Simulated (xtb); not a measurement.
C$_{6}$H$_{18}$Si$_{2}$, charge -1, doublet, geometry from GFN2-xTB (a state made from the parent by changing its charge; the spin is typed, not shown lowest). Base run: GFN1-xTB (xtb 6.7.1).

Geometry (Å):
```xyz
26

C     -1.7916    -0.9383    -1.4339
Si    -1.0692    -0.4304     0.2921
C     -2.0535     1.1785     0.7408
C     -2.1942    -1.6931     1.3878
Si     1.0692     0.4304    -0.2921
C      1.7916     0.9383     1.4339
C      2.1942     1.6931    -1.3878
C      2.0535    -1.1785    -0.7408
H     -1.3407    -1.8666    -1.7769
H     -1.5835    -0.1840    -2.1878
H     -2.8684    -1.0922    -1.4092
H     -3.1310     1.0281     0.7264
H     -1.7888     1.5214     1.7383
H     -1.8243     1.9878     0.0530
H     -3.2634    -1.6047     1.1836
H     -1.9179    -2.7318     1.2005
H     -2.0575    -1.5180     2.4559
H      2.8684     1.0922     1.4092
H      1.3407     1.8666     1.7769
H      1.5835     0.1840     2.1878
H      2.0575     1.5180    -2.4559
H      1.9179     2.7318    -1.2005
H      3.2634     1.6047    -1.1836
H      1.7888    -1.5214    -1.7383
H      1.8243    -1.9878    -0.0530
H      3.1310    -1.0281    -0.7264
```
Charge -1, spin multiplicity 2.
All else is at xtb's defaults.
Base energy -26.25625 Eh.

Variants of this job, named by their change:

```
change                         ΔE vs base (kcal/mol)  SCF cycles
-----------------------------  ---------------------  ----------
base                                           0.000           9
charge = 0; multiplicity = 1                   132.1           9
charge = -1; multiplicity = 4                  114.9           8
charge = -2; multiplicity = 1                 -34.56          11
charge = 0; multiplicity = 3                   195.6           9
charge = -1; multiplicity = 6                  280.9          14
charge = 1; multiplicity = 2                   425.9          10
```

All states are at the same geometry, so the differences are vertical. In GFN-xTB differences between charges lack an empirical shift and aren't ionisation energies, and spin states lack spin polarisation.
